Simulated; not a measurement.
The gradient vanishes at this geometry of [InFCl3]−.

```xyz
5

In     0.0000    -0.0593     0.0000
Cl     2.4115    -0.1230     0.0000
Cl     0.0000     2.3524     0.0000
Cl    -2.4115    -0.1230     0.0000
F      0.0000    -2.0470     0.0000
```
Charge -1, spin multiplicity 1.

**Question.** A frequency calculation with PBE0-D3(BJ)/def2-TZVPD with def2 ECPs, restricted as run follows. What does it show?

**Answer.** First-order saddle, 85i cm⁻¹. Modes (cm⁻¹): 85i, 131, 131, 140, 197, 236 (the lowest ones). The lowest imaginary mode moves mainly F5, Cl2, Cl4. Stepping along it and relaxing lowers the energy by 26.1 kcal/mol: the bonds are kept, in a shape that is tetrahedral (that point against this one: corresponding bond angles differing by up to 72°), and the point group is then C3v (minimum). The finite-difference Hessian keeps the D3 coordination weights fixed.
